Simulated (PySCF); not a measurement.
Species: C₇H₉O (doublet state).
Structure used (GFN2-xTB), in Å, numbered top down from 1:
```
atom  x, y, z in Å
C1    -1.9409    0.3222    1.3938
C2    -1.5956    0.6219   -0.0135
C3    -2.3255   -0.2796   -1.0158
C4    -0.1542    0.4317   -0.1513
C5     1.0342    0.2314   -0.1877
C6     2.4514    0.0194   -0.2990
C7     3.0742   -0.4353    0.9991
O8     3.0674    0.1869   -1.3230
H9    -1.8020    1.0652    2.1545
H10   -2.1417   -0.6890    1.6910
H11   -1.8046    1.6754   -0.2436
H12   -1.9972   -0.0623   -2.0294
H13   -3.3975   -0.1123   -0.9465
H14   -2.1199   -1.3257   -0.8013
H15    2.8896    0.3087    1.7718
H16    4.1439   -0.5779    0.8692
H17    2.6114   -1.3685    1.3152
```

The hyperfine couplings belong to this conformer and change with its torsions.

As a line formula: `C(#C[C@@H](C)[CH2])C(C)=O` [radical].

Theory: UKS B3LYP, pcH-1 on C H O, non-relativistic, mean-field spin-orbit, GIAO in PySCF 2.14.0. One conformer (not necessarily the lowest) at the GFN2-xTB geometry, without solvent, vibrations or thermal averaging. GFN2-xTB frequencies show an imaginary mode (23i cm⁻¹), so this geometry is no minimum at that level. The geometry wasn't refined by DFT: couplings that depend on bond lengths, twists or pyramidal angles can differ widely from those at the functional's own minimum. No stability test was run, so a lower SCF solution isn't excluded.

Principal values of hyperfine tensors in MHz (contact and dipolar terms together), for some of the nuclei:

```
atom  isotope       A1      A2      A3
  C4      13C    90.55   94.31  106.87
 H10       1H  -101.65  -62.85  -22.10
  H9       1H  -101.49  -62.80  -21.89
 H11       1H    27.77   28.43   42.92
  C2      13C   -28.18  -25.31  -23.99
  C3      13C    12.24   12.29   17.83
  C5      13C     2.51    4.42   18.81
 H12       1H     0.90    1.16    6.30
```

(1) Give the isotropic coupling of each nucleus in MHz and in mT (g = 2.0025), and the anisotropic part.

(2) What spin density at the nucleus of H11 lies behind its contact coupling (g_N = 5.58569)?

(3) C1 (13C, g_N = 1.40482) isn't in the table. Its spin density at the nucleus is 0.08671 bohr⁻³. What is its contact coupling?

(4) In a single crystal, with the field along each principal axis of the tensor of C4 in turn, what first-order splitting does this nucleus give (isotropic g, quadrupole terms neglected)?

Answers

(1) a_iso is a third of the trace, T = A − a_iso, and a(mT) = a(MHz)/(g × 13.996).

```tsv
atom	a_iso (MHz)	a_iso (mT)	T1	T2	T3
C4	97.24	3.470	-6.69	-2.93	9.62
H10	-62.20	-2.219	-39.45	-0.64	40.10
H9	-62.06	-2.214	-39.43	-0.74	40.17
H11	33.04	1.179	-5.27	-4.61	9.88
C2	-25.83	-0.921	-2.35	0.51	1.84
C3	14.12	0.504	-1.88	-1.83	3.71
C5	8.58	0.306	-6.07	-4.16	10.23
H12	2.78	0.099	-1.89	-1.63	3.51
```

(2) a_FC = 800.24 MHz bohr³ × g_N × ρ(0)/(2S). With a_FC = 33.04 MHz and 2S = 1, ρ(0) = 0.007392 bohr⁻³. In magnitude that is 2.3 % of the 1/π = 0.318 of a free hydrogen atom.

(3) By the same relation, a_FC = 97.5 MHz. Its full tensor has the principal values 15.07, 15.81, 261.55 MHz.

(4) 2 lines (I = 1/2), spaced by |A_i|/(g × 13.996): 3.23, 3.36, 3.81 mT along the axes of A1, A2 and A3.

The run took 81 s wall (grids of density and orbitals included) on one thread, Arm Neoverse V1 (aarch64) (shared host), and the process peaked at 0.97 GiB of memory.
